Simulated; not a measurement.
```yaml
crystal:
  periodic: [false, false, false]
  atoms:
    - {symbol: W, position_ang: [0.068981, -0.036079, -0.548182]}
    - {symbol: C, position_ang: [-0.011765, -0.677325, 1.764754]}
    - {symbol: C, position_ang: [0.021367, 0.733069, 1.782765]}
    - {symbol: H, position_ang: [-0.919165, -1.268663, 1.936717]}
    - {symbol: H, position_ang: [0.937126, -1.244130, 1.961935]}
    - {symbol: H, position_ang: [0.928454, 1.244619, 1.989586]}
    - {symbol: H, position_ang: [-0.978954, 1.157398, 2.022681]}
    - {symbol: C, position_ang: [0.088589, 0.005530, -2.581686]}
    - {symbol: O, position_ang: [-0.007744, 0.037246, -3.744161]}
    - {symbol: C, position_ang: [2.081671, -0.026312, -0.495872]}
    - {symbol: O, position_ang: [3.219021, 0.004835, -0.395877]}
    - {symbol: C, position_ang: [-2.078430, 0.011366, -0.474036]}
    - {symbol: O, position_ang: [-3.247877, -0.013114, -0.466008]}
    - {symbol: C, position_ang: [-0.007348, 2.068523, -0.699299]}
    - {symbol: O, position_ang: [0.000555, 3.194366, -0.701745]}
    - {symbol: C, position_ang: [-0.031597, -2.085683, -0.639204]}
    - {symbol: O, position_ang: [-0.014314, -3.194177, -0.755163]}
basis:
  gaussian: {orbitals: def2-TZVPP, fitting: {mean_field: def2-universal-jkfit}}
total_charge: 1
magnetization: {spin_polarized: true, initial_magnetization: 1}
hamiltonian: {xc: {name: BHLYP}}
scf: {omitted_lower_state_checks: [starts]}
output: {forces: true}
```

```sh
$ dft run in.yaml --threads 2 --pin off --events-out ev --progress --plain --max-ram 32768MiB --backend cuda --devices 0, --max-vram 18GiB
```

Output, abridged:

```
Functional definition: BHLYP
1209 factors; integrals over basis functions are off by at most 8.9e-1 eV
mean field evaluation 1: about -19359.9448 eV, gradient 6.1e1 eV
mean field evaluation 2: about -19337.6934 eV, gradient 1.0e2 eV
mean field evaluation 4: about -19372.4619 eV, gradient 8.0e0 eV
mean field evaluation 8: about -19372.7445 eV, gradient 3.2e-1 eV
mean field evaluation 16: about -19372.7457 eV, gradient 5.0e-3 eV
mean field evaluation 32: about -19372.7457 eV, gradient 8.3e-5 eV
mean field -19372.74569544 eV, -711.9352729888 hartree, gradient 1.1e-6 eV, S^2 0.760306; 0 other end points of the search recorded, 0 dependent functions left out
reference -19372.74592330 eV, -711.9352813624 hartree; 50, 49 occupied and 434, 435 virtual orbitals, 1209 factors
Total energy: -19372.74592330 eV, -711.9352813624 hartree
Atom 0 at     0.068981    -0.036079    -0.548182 Å, force    -2.268129     1.388466     0.609322 eV/Å
Atom 1 at    -0.011765    -0.677325     1.764754 Å, force     1.526091     0.270587     0.687336 eV/Å
Atom 2 at     0.021367     0.733069     1.782765 Å, force    -2.254552    -2.659194     0.351424 eV/Å
Atom 3 at    -0.919165    -1.268663     1.936717 Å, force     0.519539     0.690138    -0.100189 eV/Å
Atom 4 at     0.937126    -1.244130     1.961935 Å, force    -1.260912     0.705859    -0.333014 eV/Å
Atom 5 at     0.928454     1.244619     1.989586 Å, force     0.194531     0.403392     0.028152 eV/Å
Atom 6 at    -0.978954     1.157398     2.022681 Å, force     1.394064     0.289252    -0.495070 eV/Å
Atom 7 at     0.088589     0.005530    -2.581686 Å, force    -0.777485    -0.130022    -6.847227 eV/Å
Atom 8 at    -0.007744     0.037246    -3.744161 Å, force     0.653659    -0.090668     5.715485 eV/Å
Atom 9 at     2.081671    -0.026312    -0.495872 Å, force     4.875480     0.008439     0.487846 eV/Å
Atom 10 at     3.219021     0.004835    -0.395877 Å, force    -3.098852    -0.090300    -0.368581 eV/Å
Atom 11 at    -2.078430     0.011366    -0.474036 Å, force    -6.998982    -0.417875    -0.141240 eV/Å
Atom 12 at    -3.247877    -0.013114    -0.466008 Å, force     6.695444     0.254743     0.024741 eV/Å
Atom 13 at    -0.007348     2.068523    -0.699299 Å, force     0.618168     1.596259     0.619427 eV/Å
Atom 14 at     0.000555     3.194366    -0.701745 Å, force    -0.217992    -1.498903    -0.257045 eV/Å
Atom 15 at    -0.031597    -2.085683    -0.639204 Å, force     0.669692    -0.468373    -0.033126 eV/Å
Atom 16 at    -0.014314    -3.194177    -0.755163 Å, force    -0.269764    -0.251799     0.051759 eV/Å
Dipole moment:    -0.104387     0.038729     0.513018 e Å
Checks for a lower state left out: starts
```

It took 12 s on 2 threads of AMD EPYC 7R13 on a shared host and a share (18 GiB) of an NVIDIA H100 80GB HBM3, peak host memory 1.2 GiB.

In the def2 sets W takes a core potential; there is no spin–orbit coupling.

The dipole of an ion depends on the origin.
